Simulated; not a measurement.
C4H12N2Sn (SMILES C=[CH][Sn]([NH2])([NH2])[CH2]C), singlet, at a GFN2-xTB geometry (such geometries of metal compounds can be far from the true shape) (all electrons, no relativity), with bond 18-7 at 1.8 times its length; CASSCF(6,6)/STO-3G.

The program was given this input:
Input:
```yaml
crystal:
  periodic: [false, false, false]
  atoms:
    - {symbol: C, position_ang: [1.58384520, -1.15562480, 2.20130809]}
    - {symbol: C, position_ang: [1.74467847, -0.43368997, 1.11065012]}
    - {symbol: Sn, position_ang: [0.14689495, 0.12018815, -0.27063507]}
    - {symbol: N, position_ang: [1.05783111, 0.18381215, -2.10657034]}
    - {symbol: N, position_ang: [-0.46564412, 2.07567748, -0.14072424]}
    - {symbol: C, position_ang: [-1.71741965, -1.07776394, -0.08496249]}
    - {symbol: C, position_ang: [-2.65702615, -0.56246934, 0.98372851]}
    - {symbol: H, position_ang: [2.41181017, -1.39253881, 2.85546610]}
    - {symbol: H, position_ang: [0.62688210, -1.55314315, 2.49921323]}
    - {symbol: H, position_ang: [2.72428231, -0.05913329, 0.84886329]}
    - {symbol: H, position_ang: [1.30732242, -0.72064907, -2.48521762]}
    - {symbol: H, position_ang: [0.48688222, 0.63936127, -2.80698132]}
    - {symbol: H, position_ang: [0.21585738, 2.71493939, -0.52999450]}
    - {symbol: H, position_ang: [-0.64422270, 2.39137141, 0.80444233]}
    - {symbol: H, position_ang: [-1.43591135, -2.11032546, 0.11629512]}
    - {symbol: H, position_ang: [-2.20651526, -1.04970091, -1.05728427]}
    - {symbol: H, position_ang: [-2.20272161, -0.61481708, 1.96957461]}
    - {symbol: H, position_ang: [-4.29361074, -1.64454778, 1.00620689]}
    - {symbol: H, position_ang: [-2.93194920, 0.46971305, 0.78787662]}
basis:
  gaussian:
    orbitals: STO-3G
hamiltonian:
  xc: hf
magnetization: {spin_polarized: false}
correlation: {active_space: {window: {electrons: 6, orbitals: 6}}}
```

Write the output that the program gives for this input, abridged.


```
Functional definition: HF
951 factors; integrals over basis functions are off by at most 3.9e-5 eV
mean field evaluation 1: about -169446.8167 eV, gradient 2.6e1 eV
mean field evaluation 2: about -169447.0156 eV, gradient 2.6e1 eV
mean field evaluation 4: about -169450.0033 eV, gradient 2.5e0 eV
mean field evaluation 8: about -169450.0337 eV, gradient 2.3e-4 eV
mean field -169450.03367509 eV, -6227.1738802015 hartree, gradient 1.4e-6 eV, S^2 0.000000; 0 other end points of the search recorded, 0 dependent functions left out
reference -169450.03367509 eV, -6227.1738802015 hartree; 50, 50 occupied and 19, 19 virtual orbitals, 951 factors
state -169453.98023445 eV, -6227.3189135829 hartree
Total energy: -169453.98023445 eV, -6227.3189135829 hartree
```
